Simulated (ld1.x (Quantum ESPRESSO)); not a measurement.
**Building the PAW potential for francium (BP86, scalar-relativistic).**

```
Element                 : Fr (Z = 87)
Generator               : ld1.x (Quantum ESPRESSO) 7.5
Type                    : PAW
Functional              : BP86
Relativity              : scalar-relativistic
Frozen core             : [Xe] 4f14 5d10
Valence charge          : 9
Reference configuration : 6s2 6p6 6d0 7s1 7p0
Partial waves           : 6s (bound): rcut 2.25, rcutus 2.75 bohr; 7s (bound): rcut 2.25, rcutus 2.75 bohr; 6p (bound): rcut 3.25, rcutus 3.80 bohr; 7p (bound, empty): rcut 3.25, rcutus 3.80 bohr; 6d (bound, empty): rcut 3.05, rcutus 4.30 bohr; 6d channel at 0.3 Ry: rcut 3.05, rcutus 4.30 bohr; 5f channel at 0.5 Ry: rcut 3.15, rcutus 4.20 bohr
Local potential         : all-electron potential smoothed inside 3.30 bohr (lloc = -2)
Core correction         : Bessel-smoothed model core inside 2.55 bohr
Augmentation charge     : BESSEL, radius 1.70 bohr
```

Poles of the logarithmic derivatives, all-electron (AE) and pseudo (PS). s: poles at -2.1, 0.6, 3.6 (AE) and -2.1, 0.6, 3.5 (PS) Ry. p: poles at -0.9, 1.3, 4.6 (AE) and -0.9, 1.3, 3.8 (PS) Ry. d: poles at 0.4, 2.6 (AE) and 0.4, 2.4, 4.2 (PS) Ry. f: poles at 0.7, 2.0, 4.7 (AE) and 0.7, 3.7 (PS) Ry. Test radius 4.67 bohr.

* Cutoffs needed: 8 Ry and 12 Ry (the cutoffs (Ry, on a coarse ladder) from which the occupation-weighted sum of valence levels, in a spherical-Bessel basis at the reference potential, stays within 10 and 1 mRy of its value at 400 Ry)
* Ghost test: no extra level below or beside the all-electron valence levels (s, p, d, f tested) (spherical-Bessel basis up to 400 Ry, 20 bohr box)
* Configuration tests: test run stopped at test 4 of 7 (negative rho)
* Lowest eigenvalue of the overlap operator: 0.08 (p channel)

Timing: the run behind this needed 6.8 s on one thread (processor not recorded).
